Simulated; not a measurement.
A set of 12 reactions (atomization), with CCSD(T)/CBS values in kJ/mol:

```csv
reaction,ΔE
`[Li-]1[O]C=CC=[O+]1` → 3 C• + 3 H• + Li• + 2 O•,3994.2
`CN(C)B(O)Br` → B• + Br• + 2 C• + 7 H• + N• + O•,5112.5
`O=S1(=O)C=CC1` → 3 C• + 4 H• + 2 O• + S•,4051.4
`CO[Si](S)(Cl)Cl` → C• + 2 Cl• + 4 H• + O• + S• + Si•,3626.0
`FC1C[SiH2]S1` → 2 C• + F• + 5 H• + S• + Si•,3645.9
`F[CH2][GaH][F]` → C• + 2 F• + Ga• + 3 H•,2317.6
`CO[CH]1[CH2][AlH]1` → Al• + 3 C• + 7 H• + O•,4299.7
`[OH][GeH]([F])[SiH3]` → F• + Ge• + 5 H• + O• + Si•,2851.6
`NC1=C[SiH2]C1` → 3 C• + 7 H• + N• + Si•,4641.2
`CC[Si]S` → 2 C• + 6 H• + S• + Si•,3549.3
`C[O][Sn]([F])([O]C)[C](C)(C)C` → 6 C• + F• + 15 H• + 2 O• + Sn•,9650.8
CH₃NH₂ → C• + 5 H• + N•,2437.2
```

Computed with an electronic-structure code on PBE0-D4/def2-TZVP structures; ΔE is electronic, products minus reactants. CCSD(T)/CBS is the MP2 limit (def2-TZVPP, def2-QZVPP) plus CCSD(T) − MP2 in def2-TZVPP, frozen cores. Small cases extrapolate CCSD(T) itself. Functionals use def2-TZVPP. B3LYP here is the variant with VWN-RPA as its local correlation; programs differ in this. No spin–orbit coupling; open shells (•) take unrestricted orbitals. Spin–orbit coupling would lower the free atoms: a little for Al, B, C, Cl, F, O, S, Si; clearly for Br, Ga, Ge; strongly for Sn. def2 core potentials past Kr. For Br, Ga, Ge, Li, Sn outer-core shells are correlated without core-valence functions, so the limit isn't a true one: a few kJ/mol of doubt a bond, and 10 to 20 or more in all where bonds break to atoms. Scalar relativity is left out up to krypton. Each species was taken in one conformer, which may not be the lowest.

Q: Give the mean, mean absolute and largest difference (level minus CCSD(T)/CBS, kJ/mol) for: PBE-D4, r2SCAN-D4, PBE0-D4, B3LYP-D4, ωB97X-V, B2PLYP, PBE, r2SCAN, CCSD/def2-TZVPP, CCSD(T)/def2-TZVPP, HF/def2-QZVPP, SCS-MP2/def2-QZVPP, HF/CBS(def2), MP2/CBS(def2). (Estimate.)

A: the program gave:
```json
{"level": "PBE-D4", "mean": "94.1", "mean absolute": "97.2", "largest": "193.2"}
{"level": "r2SCAN-D4", "mean": "11.3", "mean absolute": "20.4", "largest": "44.9"}
{"level": "PBE0-D4", "mean": "7.3", "mean absolute": "29.2", "largest": "-70.0"}
{"level": "B3LYP-D4", "mean": "-13.1", "mean absolute": "22.3", "largest": "-55.3"}
{"level": "ωB97X-V", "mean": "8.5", "mean absolute": "11.3", "largest": "29.5"}
{"level": "B2PLYP", "mean": "-53.8", "mean absolute": "53.8", "largest": "-150.0"}
{"level": "PBE", "mean": "69.6", "mean absolute": "75.5", "largest": "168.0"}
{"level": "r2SCAN", "mean": "5.1", "mean absolute": "18.2", "largest": "-39.4"}
{"level": "CCSD/def2-TZVPP", "mean": "-184.9", "mean absolute": "184.9", "largest": "-390.6"}
{"level": "CCSD(T)/def2-TZVPP", "mean": "-115.5", "mean absolute": "115.5", "largest": "-247.5"}
{"level": "HF/def2-QZVPP", "mean": "-1184.7", "mean absolute": "1184.7", "largest": "-2640.3"}
{"level": "SCS-MP2/def2-QZVPP", "mean": "11.1", "mean absolute": "13.0", "largest": "35.1"}
{"level": "HF/CBS(def2)", "mean": "-1183.6", "mean absolute": "1183.6", "largest": "-2637.8"}
{"level": "MP2/CBS(def2)", "mean": "81.5", "mean absolute": "81.5", "largest": "163.4"}
```

The largest T1 diagnostic in the set is 0.018, for Al• (customary mark 0.045).

CCSD(T)/CBS is a level of theory with its own doubt, and the functionals carry their triple-zeta basis error, so these figures describe this set and don't rank the functionals.

Wall times of runs on species here (7 to 25 atoms): PBE-D4/def2-TZVPP single point (12 runs), 1.1 to 6 s each on 2 to 6 threads, plus one NVIDIA H100 GPU for 3 of the runs; B3LYP-D4/def2-TZVPP single point (12 runs), 1.5 to 10 s each on 2 to 6 threads, plus one NVIDIA H100 GPU for 3 of the runs; wB97X-V/def2-TZVPP single point (12 runs), 2.8 to 13 s each on 2 to 6 threads, plus one NVIDIA H100 GPU for 3 of the runs; MP2/def2-QZVPP single point (10 runs), 4.9 to 26 s each on 2 to 6 threads, plus one NVIDIA H100 GPU for 3 of the runs; PBE0-D4/def2-TZVP relaxation (12 runs), 4.4 to 80 s each on 2 to 6 threads, plus one NVIDIA H100 GPU for 3 of the runs; PBE0-D4/def2-TZVP vibrational analysis (7 runs), 25 s to 6.8 min each on 2 to 4 threads. They ran on various AMD EPYC and Arm Neoverse processors (where recorded). Some hosts and some GPUs were shared with other jobs. The program was a development build.
